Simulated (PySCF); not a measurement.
**Ru(CNMe)2(CO)3 (C[N+]#[C-]->[Ru](<-[C-]#[O+])(<-[C-]#[O+])(<-[C-]#[O+])<-[C-]#[N+]C, C7H6N2O3Ru): shieldings with and without spin–orbit coupling**

Bonds: Ru1-C2, Ru1-C8, Ru1-C14, Ru1-C16, Ru1-C18, C2-N3, N3-C4, C8-N9, N9-C10, C14-O15, C16-O17, C18-O19. C4 carries H5, H6, H7; C10 carries H11, H12, H13.

Method: GIAO shieldings at PBE0/pcSseg-1 (x2c-TZVPall-2c with s functions decontracted on Ru), gas phase, finite nuclei, PBE0-D3(BJ)/def2-SVP geometry; PySCF 2.14 with density-fitted X2C routines.

Equivalent atoms are averaged.

Isotropic shieldings, scalar-relativistic X2C:
| atoms | σ (ppm) |
| --- | --- |
| Ru1 | 209 |
| O15/O17/O19 | -105.5 |
| N3/N9 | 72.5 |
| C2/C8 | 1.7 |
| C4/C10 | 156.4 |
| C14/C16/C18 | -45.0 |
| H5/H6/H7/H11/H12/H13 | 27.91 |

Question: Give the shieldings of the two-component calculation and the changes.

Answer: 
```
               atoms  place against the nearest atom past Zn  spin change  σ, full (ppm)
                 Ru1                                  itself         +547            756
         O15/O17/O19                            2 bonds away         +1.0         -104.5
               N3/N9                            2 bonds away         +0.4           72.9
               C2/C8                                  bonded        +14.1           15.8
              C4/C10                            3 bonds away         +0.5          156.9
         C14/C16/C18                                  bonded        +11.4          -33.6
H5/H6/H7/H11/H12/H13                            4 bonds away        -0.02          27.89
```

Spin change: spin–orbit X2C less spin-free X2C; at a heavy nucleus it also holds the spin-dependent field terms, which shield all compounds of the element alike (a few ppm at F already). Among H and C the largest spin change is at C2/C8 (bonded): shielded by 14.1 ppm, so its chemical shift falls against a spin-free estimate.

Question: How much does spin–orbit coupling lower the total energy, and what happens to the HOMO–LUMO gap?

Answer: With screened-nuclear spin–orbit coupling the energy falls by 9.7 eV, nearly all of it in the cores of the heavy atoms; the gap goes from 5.55 to 5.52 eV.

Run times: of two timed runs behind this (inputs of 19 atoms), the shorter needed 4.5 min of wall time and the longer 15 min, on one thread of Arm Neoverse V1. The hosts were shared, so the times are rough.
